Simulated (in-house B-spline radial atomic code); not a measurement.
A radial electron density 4πr²n(r) was computed for an atom or ion in its tabulated ground configuration with an all-electron radial atomic-structure program (B-spline basis); method: Dirac-Hartree-Fock, average of configuration. Columns: r (bohr), 4πr²n(r) (electrons per bohr), bar.

```
0.000183    7.597 ##
0.000228    10.39 ##
0.000284       14 ###
0.000354    18.62 ####
0.000441    24.48 #####
0.000549    31.82 ######
0.000683    40.92 ########
 0.00085    52.08 ###########
 0.00106    65.65 #############
 0.00132    81.54 ################
 0.00164    99.51 ####################
 0.00204    119.4 ########################
 0.00254    140.1 ############################
 0.00316    160.1 ################################
 0.00394    177.2 ####################################
  0.0049    188.7 ######################################
  0.0061    192.5 #######################################
  0.0076    187.9 ######################################
 0.00946      177 ####################################
  0.0118    165.6 #################################
  0.0147    162.2 #################################
  0.0182    172.3 ###################################
  0.0227    194.6 #######################################
  0.0283    215.5 ###########################################
  0.0352    217.7 ############################################
  0.0438    198.8 ########################################
  0.0545    181.4 #####################################
  0.0679    191.8 #######################################
  0.0845      218 ############################################
   0.105    214.4 ###########################################
   0.131      173 ###################################
   0.163    151.5 ###############################
   0.203    168.7 ##################################
   0.253    160.9 ################################
   0.315    107.6 ######################
   0.392    70.52 ##############
   0.487    68.55 ##############
   0.607    63.79 #############
   0.755    46.15 #########
    0.94    29.27 ######
    1.17    16.89 ###
    1.46    7.697 ##
    1.81     2.55 #
    2.26   0.5296 
    2.81   0.0693 
     3.5 0.004844 
    4.36 0.000148 
    5.42 1.567e-06
```

Question: Which atom or ion is it?
A. Cn9+
B. Mt7+
C. Mt8+
D. Bh8+

Answer: C. The area under the curve, ∫4πr²n dr = ∫r·4πr²n d(ln r) on this logarithmic grid, is 101 electrons, which only this option has. The configuration is [Rn] 5f14 6d1.

Time and hardware: a run of the calculation behind this needed 2.8 s on one thread (processor not recorded).
